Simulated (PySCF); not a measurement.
**A small calculation by hand: oscillator strength and radiative lifetime**

Al2(mu-H)2(F)4 (Al2F4H2), SMILES [F][AlH][F].[F][AlH][F] (of the two monomers; the molecule is their bridged dimer), neutral, multiplicity 1.

The structure is a stationary point at PBE0-D3(BJ)/def2-SVP. The isomer is the one that the SMILES or the coordinates give; other isomers of the formula were not compared.

TDA-LC-ωPBE/def2-SVPD (PySCF) puts the first singlet state with f over 0.02 at 9.21 eV (vertical), with the transition dipole (0.607, 0.000, 0.000) in atomic units.

Question: Find the oscillator strength, the wavelength and the radiative lifetime that this transition would have in vacuum if emission retraced absorption.

Answer: 
|μ|² = 0.3684 au, so |μ| = 1.54 D. ΔE = 9.21/27.211 = 0.3385 hartree. f = (2/3) ΔE |μ|² = 0.083 (the program prints 0.083).
λ = 1239.84/9.21 = 135 nm; ν = 74284 cm⁻¹.
Einstein's coefficient A = 0.6670 ν² f s⁻¹ (ν in cm⁻¹) = 3.1e8 s⁻¹, so τ = 1/A = 3.3 ns. This state is S3; the lower singlets have f = 0.000, 0.000. The figure is the radiative limit of this one transition; relaxation, internal conversion, crossing to triplets and a medium change what is measured.
